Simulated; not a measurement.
Reactions of CH2BF3O, SMILES `OC(F)B(F)F`.

Calculated with an electronic-structure code (gas phase, PBE0-D4/def2-TZVP geometries, no zero-point term in ΔE). CCSD(T)/CBS adds triple-zeta CCSD(T) − MP2 to the extrapolated MP2 energy (def2 sets, frozen cores). This one scheme is used for every species. For Br, Se outer-core shells are correlated without core-valence functions, which leaves a few kJ/mol of doubt a bond. Scalar relativity is left out up to krypton. Each species was taken in one conformer, which may not be the lowest. Close contacts that the SMILES don't draw, and that count in the energies: Br···B 2.28 Å in `BC(F)Br`.

(1) Order these by ΔE at CCSD(T)/CBS, lowest first. (An estimate is asked.)
A. `OC(F)B(F)F` → `[CH]F` + `OB(F)F`
B. `OC(F)B(F)F` + `CCOBCl` → `CCOB(F)F` + `OC(F)BCl`
C. `OC(F)B(F)F` + CH₃NH₂ → `CNB(F)F` + `OCF`
D. `OC(F)B(F)F` + H–F → `FB(F)F` + `OCF`
E. `OC(F)B(F)F` + NH₃ → `NB(F)F` + `OCF`
F. `OC(F)B(F)F` + `C=N` → `C=NB(F)F` + `OCF`
G. `OC(F)B(F)F` + H₂Se → `FB(F)[SeH]` + `OCF`
H. `OC(F)B(F)F` + `BC(F)Br` → `FB(F)Br` + `B[C@@H](F)[C@H](O)F`

Largest T1 diagnostic: 0.018, for `[CH]F`.

Answers

(1) D (-157.8 kJ/mol), C (-143.3 kJ/mol), E (-133.8 kJ/mol), H (-94.3 kJ/mol), F (-84.0 kJ/mol), G (-75.8 kJ/mol), B (+8.1 kJ/mol), A (+201.7 kJ/mol).

Wall-clock times of runs on species here (2 to 11 atoms): PBE0-D4/def2-TZVP relaxation (20 runs), 0.76 to 88 s each; PBE0-D4/def2-TZVP vibrational analysis (19 runs), 1.2 s to 4.2 min each. They ran on 2 to 4 threads of various AMD EPYC, Arm Neoverse and Intel Xeon processors (where recorded). Some hosts were shared with other jobs. The program was a development build.
